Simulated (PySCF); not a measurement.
The aim was a calculation of H8N3Si3 (SMILES [N]1[SiH2]N[SiH2]N[SiH2]1), doublet, geometry from GFN2-xTB with HF/6-31G in PySCF.

Input for PySCF:
```python
from pyscf import gto, scf

mol = gto.Mole()
mol.atom = '''
N     0.98951627    1.39054097   -0.08015020
Si    1.77745751   -0.10135527   -0.09070054
N     0.68442543   -1.45949553   -0.00842453
Si   -1.03566260   -1.45575509    0.09111866
N    -1.60114523    0.17168650    0.07412170
Si   -0.67587704    1.64955767   -0.00209530
H     2.64858170   -0.18534582    1.08961243
H     2.52356931   -0.23496711   -1.34940959
H     1.10739602   -2.37177229   -0.01460315
H    -1.58304407   -2.16362642   -1.07685770
H    -1.44350927   -2.09114278    1.35429670
H    -2.05082712    0.21793494    0.09445639
H    -1.10399704    2.35397978   -1.21839550
H    -0.98098378    2.40502782    1.22069872
'''
mol.basis = '6-31g'
mol.spin = 1
mol.verbose = 4
mol.build()

mf = scf.UHF(mol)
mf.kernel()
```

What the program printed (banner, timings and long lists left out):

```
PySCF version 2.14.0

[INPUT] verbose = 4
[INPUT] num. atoms = 14
[INPUT] num. electrons = 71
[INPUT] charge = 0
[INPUT] spin (= nelec alpha-beta = 2S) = 1
[INPUT] symmetry False subgroup None
[INPUT] Mole.unit = angstrom
[INPUT] Symbol           X                Y                Z      unit          X                Y                Z       unit  Magmom
[INPUT]  1 N      0.989516270000   1.390540970000  -0.080150200000 AA    1.869914746101   2.627741598287  -0.151461926829 Bohr   0.0
[INPUT]  2 Si     1.777457510000  -0.101355270000  -0.090700540000 AA    3.358907891951  -0.191533701581  -0.171399179950 Bohr   0.0
[INPUT]  3 N      0.684425430000  -1.459495530000  -0.008424530000 AA    1.293376615388  -2.758046831727  -0.015920054428 Bohr   0.0
[INPUT]  4 Si    -1.035662600000  -1.455755090000   0.091118660000 AA   -1.957118671455  -2.750978424542   0.172189312237 Bohr   0.0
[INPUT]  5 N     -1.601145230000   0.171686500000   0.074121700000 AA   -3.025725970354   0.324440464285   0.140069712887 Bohr   0.0
[INPUT]  6 Si    -0.675877040000   1.649557670000  -0.002095300000 AA   -1.277222499482   3.117212222976  -0.003959543149 Bohr   0.0
[INPUT]  7 H      2.648581700000  -0.185345820000   1.089612430000 AA    5.005094031535  -0.350252838133   2.059069074622 Bohr   0.0
[INPUT]  8 H      2.523569310000  -0.234967110000  -1.349409590000 AA    4.768854852258  -0.444023486181  -2.550014554962 Bohr   0.0
[INPUT]  9 H      1.107396020000  -2.371772290000  -0.014603150000 AA    2.092675189233  -4.482000057933  -0.027595954056 Bohr   0.0
[INPUT] 10 H     -1.583044070000  -2.163626420000  -1.076857700000 AA   -2.991519735417  -4.088661369673  -2.034966128129 Bohr   0.0
[INPUT] 11 H     -1.443509270000  -2.091142780000   1.354296700000 AA   -2.727837178571  -3.951687141562   2.559249854402 Bohr   0.0
[INPUT] 12 H     -2.050827120000   0.217934940000   0.094456390000 AA   -3.875501585631   0.411837349574   0.178496707815 Bohr   0.0
[INPUT] 13 H     -1.103997040000   2.353979780000  -1.218395500000 AA   -2.086252047930   4.448377086964  -2.302433806403 Bohr   0.0
[INPUT] 14 H     -0.980983780000   2.405027820000   1.220698720000 AA   -1.853790676841   4.544843901760   2.306786261407 Bohr   0.0

nuclear repulsion = 466.75219209868
number of shells = 52
number of NR pGTOs = 236
number of NR cGTOs = 82
basis = 6-31g
ecp = {}

******** <class 'pyscf.scf.uhf.UHF'> ********
method = UHF
initial guess = minao
damping factor = 0
level_shift factor = 0
DIIS = <class 'pyscf.scf.diis.CDIIS'>
diis_start_cycle = 1
diis_space = 8
diis_damp = 0
SCF conv_tol = 1e-09
SCF conv_tol_grad = None
SCF max_cycles = 50
direct_scf = True
direct_scf_tol = 1e-13
number electrons alpha = 36  beta = 35
Set gradient conv threshold to 3.16228e-05
init E= -1035.2229163228

cycle= 1 E= -1033.17014097632  delta_E= 2.05  |g|= 0.465  |ddm|= 2.67
cycle= 2 E= -1033.30944681738  delta_E= -0.139  |g|= 0.287  |ddm|= 0.795
cycle= 3 E= -1033.35778120602  delta_E= -0.0483  |g|= 0.0685  |ddm|= 0.305
cycle= 4 E= -1033.37034419509  delta_E= -0.0126  |g|= 0.027  |ddm|= 0.192
cycle= 5 E= -1033.37242092582  delta_E= -0.00208  |g|= 0.012  |ddm|= 0.09
cycle= 6 E= -1033.37261637314  delta_E= -0.000195  |g|= 0.00646  |ddm|= 0.0244
cycle= 7 E= -1033.37269181119  delta_E= -7.54e-05  |g|= 0.0025  |ddm|= 0.0206
cycle= 8 E= -1033.37270737932  delta_E= -1.56e-05  |g|= 0.000596  |ddm|= 0.0121
cycle= 9 E= -1033.37270814525  delta_E= -7.66e-07  |g|= 0.000225  |ddm|= 0.00236
cycle= 10 E= -1033.37270822095  delta_E= -7.57e-08  |g|= 0.000102  |ddm|= 0.000593
cycle= 11 E= -1033.37270823914  delta_E= -1.82e-08  |g|= 4.25e-05  |ddm|= 0.000293
cycle= 12 E= -1033.37270824376  delta_E= -4.62e-09  |g|= 2.43e-05  |ddm|= 0.000139
cycle= 13 E= -1033.37270824572  delta_E= -1.96e-09  |g|= 1.57e-05  |ddm|= 8.46e-05
cycle= 14 E= -1033.37270824688  delta_E= -1.17e-09  |g|= 1.24e-05  |ddm|= 5.37e-05
cycle= 15 E= -1033.37270824792  delta_E= -1.04e-09  |g|= 1.1e-05  |ddm|= 4.89e-05
cycle= 16 E= -1033.37270825003  delta_E= -2.11e-09  |g|= 7.82e-06  |ddm|= 0.000125
cycle= 17 E= -1033.37270825165  delta_E= -1.62e-09  |g|= 3.59e-06  |ddm|= 0.000178
cycle= 18 E= -1033.37270825182  delta_E= -1.71e-10  |g|= 2.01e-06  |ddm|= 5.55e-05
Extra cycle  E= -1033.37270825183  delta_E= -7.28e-12  |g|= 1.4e-06  |ddm|= 3.48e-06
converged SCF energy = -1033.37270825183  <S^2> = 0.7593417  2S+1 = 2.00932
```

What went wrong, and how is it mended?

Atom 12 was placed far too close to atom 5. The run ends without an error, but with the wrong result: -1033.37271 Eh against -1034.60515 Eh for the correct input (773.4 kcal/mol). Signs: nuclear repulsion 466.75 Eh in place of 460.40 Eh. Mend: move it back to a bonding distance.
```diff
-H    -2.05082712    0.21793494    0.09445639
+    H    -2.60043831    0.27446081    0.11930991
```
